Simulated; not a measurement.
The numbers below are computed, except where a source is named.
Valence configurations of Th IV (all share [Rn]). Level of theory: Dirac Kohn-Sham, PBE, spin-unpolarised, spherical densities, point nucleus; open shells are shared between the two j in proportion to 2j + 1 (a radial shooting solver on a logarithmic mesh with Libxc functionals). Energies are relative to 5f1; eigenvalues in eV.

valence      E (eV)  e(5f5/2)  e(5f7/2)  e(6d3/2)  e(6d5/2)  e(7p1/2)
5f1           0.000   -22.876   -22.242         -         -         -
5f0.5 7s0.5   1.145   -25.284   -24.610         -         -         -
7p1           8.731         -         -         -         -   -18.862
7s1           3.078         -         -         -         -         -
6d1           1.961         -         -   -23.284   -22.489         -
5f0.5 7p0.5   3.861   -25.839   -25.162         -         -   -17.825

NIST lists [Rn] 5f1 as the ground configuration; this level of theory agrees among the configurations tried. The energies are those of spherical spin-averaged densities, not of single terms.

Time and hardware: 6 timed runs behind this took 0.2 to 0.25 s of wall time each (median 0.23 s), on one thread (processor not recorded).
